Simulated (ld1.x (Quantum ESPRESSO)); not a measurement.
## Which change was made? (Am, TM semilocal)

ld1.x (Quantum ESPRESSO) 7.5 input, shortened:

```
&input
   title='Am', zed=95., rel=1, dft='PBE', iswitch=3,
   config='[Rn] 5f7 6d0 7s1 7p0'
 /
 &inputp
   pseudotype=1, tm=.true., lloc=2,
   nlcc=.false.
 /
4
6S  1  0   2.00   0.00  1.65  1.65  0.0
6P  2  1   6.00   0.00  2.40  2.40  0.0
5F  4  3   7.00   0.00  0.95  0.95  0.0
6D  3  2   0.00   0.00  3.85  3.85  0.0
 &test
   configts(1)='5f7 6s2 6p6 6d0 7s1 7p0'
 /
```

Occupied shells without a wave of their own: 7s. They enter only through the test configuration that unscreens the potential.

Cutoffs, loose and tight: the cutoffs (Ry, on a coarse ladder) from which the occupation-weighted sum of valence levels, in a spherical-Bessel basis at the reference potential, stays within 10 and 1 mRy of its value at 400 Ry. They do not see the model core or the augmentation charge, which bear on the density cutoff. Test errors are all-electron minus pseudo excitation energies from the reference, over the configurations 5f7 6s2 6p6 6d0 7s2 7p0; 5f7 6s2 6p6 6d0 7s0 7p0; 5f6 6s2 6p6 6d0 7s0 7p0; 5f7 6s2 6p6 6d1 7s1 7p0; 5f7 6s2 6p6 6d1 7s0 7p0; 5f6 6s2 6p6 6d0 7s2 7p0; 5f7 6s2 6p6 6d0 7s0 7p1; variants that change the core or the reference have their own tests. The largest error is taken over the tests solved by every variant that gives reliable tests at all, those not shown here included: 5f6 6s2 6p6 6d0 7s0 7p0; 5f6 6s2 6p6 6d0 7s2 7p0; 5f7 6s2 6p6 6d0 7s0 7p0; 5f7 6s2 6p6 6d1 7s0 7p0; 5f7 6s2 6p6 6d1 7s1 7p0.

The base gives: outcome: generated, misses its reference levels by 0.15 eV; cutoff, loose: 200 Ry; cutoff, tight: 260 Ry; bound ghosts: none; largest test error (meV): +309.

Question: After one change the result is: outcome: generated; cutoff, loose: over 300 Ry; cutoff, tight: over 300 Ry; bound ghosts: none; largest test error (meV): +172. Which change was it?
A. functional LDA (PZ)
B. wave 6s (bound): rc 1.65 bohr becomes 6s (bound): rc 2.48 bohr
C. core [Xe] 4f14 5d10 5f7, valence charge 10; reference 6s2 6p6 6d0 7s2 7p0; waves now 6s (bound): rc 2.50 bohr; 6p (bound): rc 1.95 bohr; 6d (bound): rc 4.20 bohr; core correction Bessel-smoothed model core inside 1.80 bohr
D. all radii scaled by about 0.82 (s 1.34, p 1.96, d 3.14, f 0.78 bohr)

Answer: D. The others give: functional LDA (PZ) → outcome: generated, misses its reference levels by 0.16 eV; cutoff, loose: 200 Ry; cutoff, tight: 260 Ry; bound ghosts: none; largest test error (meV): +318 | core [Xe] 4f14 5d10 5f7, valence charge 10; reference 6s2 6p6 6d0 7s2 7p0; waves now 6s (bound): rc 2.50 bohr; 6p (bound): rc 1.95 bohr; 6d (bound): rc 4.20 bohr; core correction Bessel-smoothed model core inside 1.80 bohr → outcome: failed: run_pseudo: Errors in PS-KS equation | wave 6s (bound): rc 1.65 bohr becomes 6s (bound): rc 2.48 bohr → outcome: generated, misses its reference levels by 4.23 eV; bound ghosts: not determined; largest test error (meV): -8799.

Timing: 5 timed runs behind this (1 unconverged or failed) lasted 1.3 to 5.8 s of wall time each (median 4 s), on one thread (processor not recorded).
